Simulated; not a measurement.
Input (MP2/def2-TZVP):

Input:
```yaml
crystal:
  periodic: [false, false, false]
  atoms:
    - {symbol: Ta, position_ang: [-0.00000000, -0.00000000, -0.20036143]}
    - {symbol: F, position_ang: [0.00000000, 0.00000000, 1.62515383]}
basis:
  gaussian:
    orbitals: def2-TZVP
magnetization: {spin_polarized: true, initial_magnetization: 2}
correlation: {method: mp2, electrons: outside_noble_gas}
relax: {f_tol: 0.003, max_steps: 100}
```

End of the output:

```
mean field: 0.13 GiB planned
mean field evaluation 160: about -4241.0221 eV, gradient 3.1e-1 eV
mean field evaluation 192: about -4240.6196 eV, gradient 1.7e-1 eV
mean field evaluation 224: about -4240.9483 eV, gradient 2.2e0 eV
mean field -4241.04341100 eV, -155.8554706718 hartree, gradient 2.7e-6 eV, S^2 2.573949; 11 other end points of the search recorded, 0 dependent functions left out
5 core orbitals not correlated
reference -4241.04341100 eV, -155.8554706718 hartree; 7, 5 occupied and 59, 61 virtual orbitals, 625 factors
densities: 0.13 GiB planned
second order -8.84014925 eV of doubles, -0.00000000 eV of singles
the calculation of the forces begins
Total energy: -4249.88356026 eV, -156.1803401648 hartree
Atom 0 at     0.000000     0.000000    -0.205805 Å, force    -0.000000     0.000000    -0.001019 eV/Å
Atom 1 at    -0.000000    -0.000000     1.630597 Å, force     0.000000    -0.000000     0.001019 eV/Å
Dipole moment:     0.000000    -0.000000    -0.197263 e Å
Checks for a lower state left out: cluster_reference
```

The determinant is spin-contaminated: <S^2> is 2.57 against 2.00 for a pure state.
